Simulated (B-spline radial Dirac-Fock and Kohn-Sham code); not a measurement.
**Core and valence levels of No³⁺**

System: nobelium as No³⁺, [Rn] 5f13, inside a Watson sphere of charge -3 and radius 1.6 Å (a model of the Madelung potential; inside it an electron's potential energy is raised by 27.0 eV); nuclear rms radius 5.8989 fm (A = 259).

Input file task.json (cfg lists n, l and occupation; rrms is the nuclear radius in fm):

```json
{"items": [{
  "Z": 102,
  "q": 3,
  "cfg": [[1, 0, 2], [2, 0, 2], [2, 1, 6], [3, 0, 2], [3, 1, 6], [3, 2, 10], [4, 0, 2], [4, 1, 6], [4, 2, 10], [4, 3, 14], [5, 0, 2], [5, 1, 6], [5, 2, 10], [5, 3, 13], [6, 0, 2], [6, 1, 6]],
  "A": 259,
  "rrms": 5.8989,
  "watson": [-3, 1.6],
  "do": ["binding"]
}]}
```

Launch: `python xray_run.py task.json out`

These are calculated numbers from a radial finite-basis atomic code; the model is relaxed Dirac-Fock hole states (ΔSCF) with Breit and QED corrections and a finite nucleus. No correlation. Energies are counted from the vacuum level. Subshells whose hole state is unreliable or did not converge are left out.

All terms are in eV, carry their sign (relaxation lowers the binding energy) and add up to the binding energy; ⟨r⟩ is the mean radius of the orbital in the initial state.

| subshell | −ε (Koopmans) | relaxation | Breit | self-energy | vacuum polarisation | binding energy | ⟨r⟩ (bohr) |
| --- | --- | --- | --- | --- | --- | --- | --- |
| K (1s) | 150393.8 | -117.06 | -693.40 | -527.36 | 155.26 | 149211.2 | 0.012 |
| L1 (2s) | 29470.4 | -70.58 | -91.23 | -93.12 | 27.00 | 29242.4 | 0.048 |
| L2 (2p1/2) | 28505.4 | -77.31 | -151.47 | -13.67 | 4.68 | 28267.6 | 0.038 |
| L3 (2p3/2) | 22013.4 | -68.74 | -73.30 | -8.70 | -0.74 | 21861.9 | 0.050 |
| M1 (3s) | 7771.7 | -41.44 | -18.94 | -21.88 | 6.44 | 7695.9 | 0.125 |
| M2 (3p1/2) | 7328.1 | -43.37 | -31.69 | -3.84 | 1.25 | 7250.4 | 0.117 |
| M3 (3p3/2) | 5779.3 | -38.62 | -14.35 | -2.44 | -0.23 | 5723.7 | 0.138 |
| M4 (3d3/2) | 5097.5 | -42.78 | -13.45 | 1.21 | -0.26 | 5042.2 | 0.118 |
| M5 (3d5/2) | 4806.7 | -41.32 | -8.95 | 0.51 | -0.24 | 4756.7 | 0.124 |
| N1 (4s) | 2144.8 | -21.01 | -4.67 | -6.07 | 1.80 | 2114.9 | 0.270 |
| N2 (4p1/2) | 1936.7 | -21.33 | -7.91 | -0.97 | 0.34 | 1906.8 | 0.267 |
| N3 (4p3/2) | 1507.8 | -18.79 | -3.05 | -0.60 | -0.08 | 1485.3 | 0.305 |
| N4 (4d3/2) | 1181.9 | -19.32 | -2.48 | 0.36 | -0.08 | 1160.4 | 0.298 |
| N5 (4d5/2) | 1106.3 | -18.62 | -1.35 | 0.18 | -0.08 | 1086.4 | 0.309 |
| O1 (5s) | 517.1 | -9.35 | -1.15 | -1.64 | 0.49 | 505.4 | 0.550 |
| O2 (5p1/2) | 428.2 | -9.02 | -1.90 | -0.23 | 0.09 | 417.1 | 0.566 |
| O3 (5p3/2) | 316.4 | -7.39 | -0.60 | -0.13 | -0.03 | 308.2 | 0.645 |
| O4 (5d3/2) | 184.6 | -6.49 | -0.37 | 0.10 | -0.02 | 177.8 | 0.704 |
| O5 (5d5/2) | 167.6 | -6.01 | -0.12 | 0.06 | -0.02 | 161.5 | 0.732 |
| O6,7 (5f) | 18.25 | -3.56 | 0.12 | 0.05 | -0.01 | 14.84 | 1.012 |
| P1 (6s) | 79.44 | -1.79 | -0.22 | -0.34 | 0.10 | 77.19 | 1.212 |
| P2 (6p1/2) | 49.75 | -1.52 | -0.32 | -0.04 | 0.02 | 47.89 | 1.325 |
| P3 (6p3/2) | 30.13 | -0.88 | -0.07 | -0.01 | -0.01 | 29.16 | 1.581 |

For the deepest level, K (1s), the Breit terms make up -0.465 % of the binding energy, QED -0.249 % and orbital relaxation -0.078 %.

Spin-orbit splittings: 2p 6405.7 eV, 3p 1526.8 eV, 3d 285.6 eV, 4p 421.5 eV, 4d 73.98 eV, 5p 108.9 eV, 5d 16.29 eV.
